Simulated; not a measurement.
Species: germanene flake of 7 rings (coronene shape), charge 0, multiplicity 1, gas phase. Level: PBE-D3(BJ)/def2-SVP // GFN2-xTB. The geometry has C3v symmetry (within 0.05 Å) and had no frequency check at the DFT level, so a distortion to lower symmetry isn't ruled out. 1 Ha = 27.2114 eV.

```tsv
state (all at the geometry of the parent)	total energy (Ha)
parent, N electrons	-49842.02021
N − 1 electrons	-49841.77986
N + 1 electrons	-49842.13755
```

The Kohn–Sham HOMO–LUMO gap of the parent is 1.00 eV, and the atom farthest from the centroid lies 7.4 Å from it.

Problem. Work out the vertical ionisation energy, the vertical electron affinity and the fundamental gap. Read what the fundamental gap exceeds the Kohn–Sham gap by as a charging energy e²/C, and give C and the radius of a conducting sphere of that capacitance.

Solution. IE = E(N − 1) − E(N) = 0.24035 Ha = 6.54 eV. EA = E(N) − E(N + 1) = 0.11734 Ha = 3.19 eV. Both are measured against an electron at rest far away. Fundamental gap IE − EA = 3.35 eV. The basis has no diffuse functions, which puts the anion too high, so the affinity is too small and the gap too large. Charging energy U = 3.35 − 1.00 = 2.35 eV. C = e²/U = 0.1602 aF·eV / 2.35 eV = 0.068 aF. A sphere has C = 4πε₀R, so R = 14.40 eV·Å / U = 6.1 Å, against 7.4 Å to the farthest nucleus. The reading is a model: it holds as far as a semilocal functional adds the electron as a classical charge, and a dielectric around the species lowers U.
